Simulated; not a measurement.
Problem. These are the eigenvalues of the occupied orbitals of an atom or ion with whole-number occupations (eV). Calculated with a radial shooting solver on a logarithmic mesh with Libxc functionals: scalar-relativistic Kohn-Sham, LB94 model potential, spin-polarised, spherical densities, finite nucleus; Fermi nuclear charge, rms radius of each element as measured or else 0.836 A^(1/3) + 0.57 fm.

orbital  eigenvalue
1s down   -128752.2
1s up     -128749.3
2s up     -31159.05
2s down   -31129.43
2p up     -27365.79
2p down   -27336.08

Which element is it, and in what charge state? The configuration may be excited. Open shells, if any, are filled with parallel spins first.

Solution. Z = 93, neptunium, charge +84: Np84+ in [He] 2s2 2p5. The list shows which subshells hold electrons but not how many an open one holds; the 1s level, -4731.6 hartree, gives Z - s = 97.3 by -(Z - s)^2/2, which with screening and relativity narrows Z to a few neighbours, and the depths of the outer levels then fix element, charge and occupations together.

Timing: the run behind this took 0.16 s on one thread (processor not recorded).
